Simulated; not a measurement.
Spin states of CsF, started from a rough parent molecule geometry. Each multiplicity (1, 3) was relaxed separately, from its own PBE0/def2-TZVP with def2 ECPs geometry; that of the singlet:

```xyz
2

Cs    -0.6255    -0.5352    -0.8596
F      0.6255     0.5352     0.8596
```

Charge 0. Energies are electronic, without zero-point terms. Runs at multiplicity 5 are not shown (unconverged, doubtful or too high), so this orders the listed states alone. The multiplicity alone is fixed; the spatial state is the one that the search reached.

Results with frozen-core CCSD(T)/def2-TZVP with def2 ECPs (unrestricted):

```csv
state,ΔE (kcal/mol),<S²> of the reference,point group,bonding,Hessian
singlet,0.0,0.00,C∞v,same bonds,minimum
triplet,108.8,2.00,C∞v,separated Cs + F (closest contact Cs···F 5.9 Å),shallow minimum of a very loose contact (lowest mode 7 cm⁻¹)
```

- singlet: Bonds (Å): Cs1–F2 2.421.
- triplet: Shortest distance (Å): Cs1···F2 5.94.

Frozen orbitals beyond the core potentials: 1. Spin–orbit coupling is left out, which matters for heavy atoms.
triplet: Which piece holds the spin is not read from the run.
triplet: Distances between the pieces and their soft modes are only loosely converged.
